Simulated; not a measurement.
Values are calculated unless marked as measured or tabulated.
The copper ion Cu3+, 26 electrons, occupied as [Ar] 3d(up 4, down 4) (spins set by hand, not the high-spin state).

Code: a radial shooting solver on a logarithmic mesh with Libxc functionals. Model: scalar-relativistic Kohn-Sham, LDA (Slater exchange, Perdew-Wang correlation), spin-polarised, spherical densities, finite nucleus; Fermi nuclear charge, rms radius 3.8823 fm.

Energy parts (eV):
| part | energy |
|---|---|
| total | -44890.696 |
| kinetic | 45542.593 |
| electron-nucleus | -106977.519 |
| Hartree | 18273.034 |
| exchange-correlation | -1728.803 |

Orbitals (lengths in bohr, moments of r in powers of bohr):
| orbital | occ. | eigenvalue (eV) | <r> |
|---|---|---|---|
| 1s | 2 | -8880.016 | 0.05221 |
| 2s | 2 | -1107.734 | 0.2357 |
| 2p | 6 | -963.7042 | 0.2067 |
| 3s | 2 | -160.1622 | 0.7067 |
| 3p | 6 | -117.7329 | 0.7373 |
| 3d | 8 | -49.2525 | 0.8559 |

The highest occupied level is 3d at -49.252 eV. The electron density at the nucleus is 2.229e+04 e/bohr^3 (large components only). Summed over all electrons, <r^2> = 12.91 bohr^2, which gives a Langevin (diamagnetic) susceptibility term of -10.2 x 10^-6 cm^3/mol.

Run time: the calculation behind this took 5.1 s of wall time on one thread (processor not recorded).
